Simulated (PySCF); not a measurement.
Gd(NC)3 at several levels of theory

Computed with PySCF 2.14.0 (density fitting, no spin-orbit coupling) at the geometry relaxed with BP86:

```xyz
7
Gd(NC)3 (singlet in the valence; each metal's 4f electrons, 7 of them, lie in its core potential, out of spins and levels)
Gd    0.0000    0.0000    0.0000
N     2.2314    0.0000    0.0000
C     3.4321    0.0000    0.0000
N    -1.1157    1.9324    0.0000
C    -1.7160    2.9723    0.0000
N    -1.1157   -1.9324    0.0000
C    -1.7161   -2.9723    0.0000
```

| level | basis | state | HOMO (eV) | gap (eV) | charge on Gd1 (e) | population of f-type functions on Gd1 (polarisation alone where 4f lies in the core) | dipole about the centre of mass (D) | largest force component (eV/Å) |
| --- | --- | --- | --- | --- | --- | --- | --- | --- |
| BP86 | Gd lcecp-1-SVP with ECP53, N def2-SVP, C def2-SVP | singlet | -7.29 | 3.10 | 1.23 | 0.05 | 0.00 | 0.00 |
| HF | the same | singlet | -12.79 | 12.07 | 1.78 | 0.06 | 0.00 | 4.11 |
| M06-L | the same | singlet | -7.42 | 3.96 | 1.55 | 0.05 | 0.00 | 1.12 |
| revPBE | the same | singlet | -7.13 | 2.90 | 1.25 | 0.05 | 0.00 | 0.21 |
| BP86 | Gd lcecp-1-TZVP with ECP53, N def2-TZVP, C def2-TZVP | singlet | -7.48 | 3.27 | 1.74 | 0.05 | 0.00 | 0.93 |

In the lcecp rows the 4f levels are missing from HOMO and gap, and the state counts the valence alone.

Charges are Mulliken's, which hang on the basis. The relaxation used the grid (50, 194), these runs (75, 302) or, all-electron (x2c bases, spin-free X2C Hamiltonian), (99, 590).

Question: What does PBE with Gd lcecp-1-SVP with ECP53, N def2-SVP, C def2-SVP give here?

Answer: state singlet, HOMO (eV) -7.16, gap (eV) 2.82, charge on Gd1 (e) 1.21, population of f-type functions on Gd1 (polarisation alone where 4f lies in the core) 0.05, dipole about the centre of mass (D) 0.00, largest force component (eV/Å) 0.08. Time: 7.1 s on 2 threads of INTEL(R) XEON(R) PLATINUM 8581C CPU @ 2.10GHz (Emerald Rapids) (shared host), from an already converged density.

In the first row's basis the gap widens with exact exchange: 2.8 to 4.0 eV for PBE, revPBE, BP86, M06-L (none); 12.1 eV for Hartree–Fock (rising or full at long range).

A frequency check found unstable modes (1, the lowest at -30 cm⁻¹), so the relaxed geometry is a saddle point, or these are noise. An lcecp potential fixes the number of 4f electrons, so in runs with it no electron can move into or out of that shell.
